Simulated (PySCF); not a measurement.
## Structure elucidation problem

Molecular formula: C₅H₃F₂N. Simulated spectra:

1H NMR (600 MHz, computed): δ 8.07 (ddd, J = 5.3, 2.2, 1.4 Hz, 1H), 7.38 (tdd, J = 9.5, 8.8, 1.4 Hz, 1H), 7.13 (ddd, J = 8.8, 5.3, 2.7 Hz, 1H).

13C{1H} NMR (computed): δ 161.8 (C, dd, J = 304.3, 10.2 Hz), 157.8 (C, dd, J = 333.3, 25.9 Hz), 148.5 (CH, d, J = 10.3 Hz), 131.4 (CH, dd, J = 12.7, 2.2 Hz), 128.7 (CH, d, J = 2.3 Hz).

PySCF 2.14 calculation with J: B3LYP/pcJ-1 (spin–dipole term only in couplings to heteroatoms), shielding tensors at PBE/pcSseg-2 (GIAO) and structure optimised with PBE0-D3(BJ)/def2-SVP; isolated molecule, one conformer, no relativistic terms.

Shifts are taken against calculated references (same method and geometry level): 1H (σref 31.18) and 13C (σref 179.39) vs TMS.

Problem. Deduce the structure.

Solution. 
- Rings plus π bonds: 4 (1 ring in the answer).
- 5 carbon signals for 5 carbons: no two carbons are equivalent.
- Carbon types of the structure: 2 × C, 3 × CH, which accounts for all hydrogens.
- δC 161.8, 157.8: aromatic carbon bearing fluorine; σ withdrawal by the attached heteroatom moves it downfield of the ring CH carbons.
- δC 148.5: aromatic CH next to a ring nitrogen; the adjacent pyridine-type nitrogen withdraws density from it.
- δC 131.4, 128.7: aromatic CH; the aromatic region.
- δH 8.07: hydrogen on an aromatic CH next to a ring nitrogen; ring current plus the neighbouring ring nitrogen.
- δH 7.38, 7.13: hydrogen on an aromatic CH; the ring current deshields protons in the ring plane.
- The protons at 7.38 and 7.13 share a coupling of 8.8 Hz (vicinal, an ortho-type coupling).
- The protons at 7.13 and 8.07 share a coupling of 5.3 Hz (vicinal, an ortho-type coupling).

The compound is `InChI=1S/C5H3F2N/c6-4-2-1-3-8-5(4)7/h1-3H`.

This is the structure that produced the data.

C–F couplings over four or more bonds (about 3 Hz to the para carbon of a fluoroarene) are left out. Common functionals overestimate the size of one-bond C–F couplings by tens of Hz; these are unscaled. Multiplet labels drop couplings under 1 Hz and merge nearly equal ones. Unscaled 3J(H,H) at this level run about 10 % above measured values. Shifts are as computed, not scaled to solution data. Of 1211 compounds with measured shifts, 218 miss one by over three times the rms of a fit or turn the order of signals round; such compounds aren't used in these exercises.

Wall times with 11 atoms in the input: B3LYP/pcJ-1 indirect spin-spin coupling, 45 s; PBE/pcSseg-2 NMR shielding, 59 s. They ran on one thread (processor not recorded). Each time covers all that its run computed.
